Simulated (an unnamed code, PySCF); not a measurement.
Species: C2H2Cl2, charge 0, multiplicity 1. 
Geometry from a B3LYP-D3(BJ)/def2-TZVP (unnamed code) optimisation:
```
C
C 1 1.3247
H 1 1.0801 2 120.58
H 2 1.0801 1 120.58 3 0.00
Cl 2 1.7206 4 114.38 1 180.00
Cl 1 1.7206 3 114.38 2 180.00
```
Charge 0, spin multiplicity 1.

Dipole moments at this geometry, in debye (magnitudes).

| level | program | dipole (D) |
|---|---|---|
| BLYP/def2-TZVPD | PySCF | 1.75 |
| B3LYP/def2-TZVPD | unnamed code | 1.84 |
| r2SCANh/def2-TZVPD | unnamed code | 1.87 |
| r2SCAN0/def2-TZVPD | unnamed code | (withheld) |
| CAM-B3LYP/def2-TZVPD | unnamed code | 1.91 |
| LC-wPBE/def2-TZVPD | unnamed code | 1.96 |
| wB97M-V/def2-TZVPD | unnamed code | 1.87 |
| wB97X-V/def2-TZVPD | unnamed code | 1.93 |
| CCSD(T)/aug-cc-pV(D+d)Z | unnamed code | (withheld) |

### Question
Complete the blanks.

### Answer

- r2SCAN0/def2-TZVPD, dipole (D): 1.91
- CCSD(T)/aug-cc-pV(D+d)Z, dipole (D): 1.87

Measured: 1.90 D (NIST CCCBDB, as tabulated in the package chemicals), a vibrational average. This is an older compilation, not checked against later work.
